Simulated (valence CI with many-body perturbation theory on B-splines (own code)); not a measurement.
# Missing levels of Ts110+

Computed by valence CI with perturbative core correlation (CI+MBPT): five valence electrons over a frozen Dirac-Fock core [He], radial functions for each j: 9 s, 9 p, 8 d, 6 f, 3 g, 1 h, with the one-electron correlation potential Σ1, the two-electron term Σ2, the three-electron term Σ3, Breit, model QED; selected CI, second order for the rest (own B-spline code, finite nucleus).

No measured spectrum was set against this ion. As an estimate, large intervals hold to a few tenths of a per cent, small ones and those within an open d or f shell to about a per cent. Among the levels kept, up to 970 cm⁻¹ of a level comes from second order outside the variational space, and about a tenth of that is noise between levels of different J, which matters for small intervals. The start configuration was taken from a lighter ion of the sequence.

| Level | E (Ry) |
| --- | --- |
| (2s^2 2p1/2^2 2p3/2) J=3/2 | 0.0 |
| (2s^2 2p1/2 2p3/2^2) J=3/2 | 1057.1 |
| (2s^2 2p1/2 2p3/2^2) J=5/2 | 1057.6 |
| (2s^2 2p1/2 2p3/2^2) J=1/2 | 1066.9 |
| (2s 2p1/2^2 2p3/2^2) J=5/2 | ? |
| (2s 2p1/2^2 2p3/2^2) J=1/2 | 1113.2 |
| (2s 2p1/2^2 2p3/2^2) J=3/2 | ? |
| (2s^2 2p1/2^2 3s) J=1/2 | 1488.1 |
| (2s^2 2p1/2^2 3p1/2) J=1/2 | 1500.5 |
| (2s^2 2p1/2^2 3p3/2) J=3/2 | ? |
| (2s^2 2p1/2^2 3d3/2) J=3/2 | 1823.3 |
| (2s^2 2p1/2^2 3d5/2) J=5/2 | ? |
| (2s^2 2p3/2^3) J=3/2 | ? |
| (2s 2p1/2 2p3/2^3) J=3/2 [a] | 2162.4 |
| (2s 2p1/2 2p3/2^3) J=5/2 | 2164.5 |
| (2s 2p1/2 2p3/2^3) J=3/2 [b] | 2176.9 |
| (2s 2p1/2 2p3/2^3) J=1/2 | 2177.3 |
| (2p1/2^2 2p3/2^3) J=3/2 | 2222.6 |
| (2s^2 2p1/2^2 4s) J=1/2 | ? |
| (2s^2 2p1/2^2 4p1/2) J=1/2 | 2331.8 |

Levels are named by their leading jj configuration (3d3/2^4 stands for four electrons in 3d with j = 3/2), which in mixed levels can hold well under half, so a name can repeat and another be missing. Letters in brackets count levels of one name in rising energy.

Problem. The levels stand in rising order. What does the calculation give for the missing energies?

Solution. (2s 2p1/2^2 2p3/2^2) J=5/2 1097.1; (2s 2p1/2^2 2p3/2^2) J=3/2 1113.6; (2s^2 2p1/2^2 3p3/2) J=3/2 1812.2; (2s^2 2p1/2^2 3d5/2) J=5/2 1881.7; (2s^2 2p3/2^3) J=3/2 2132.6; (2s^2 2p1/2^2 4s) J=1/2 2327.3.

The calculation behind this took 3.6 min (wall time) on one thread of AMD EPYC 7R43 (Zen 3). The host was shared with other jobs.
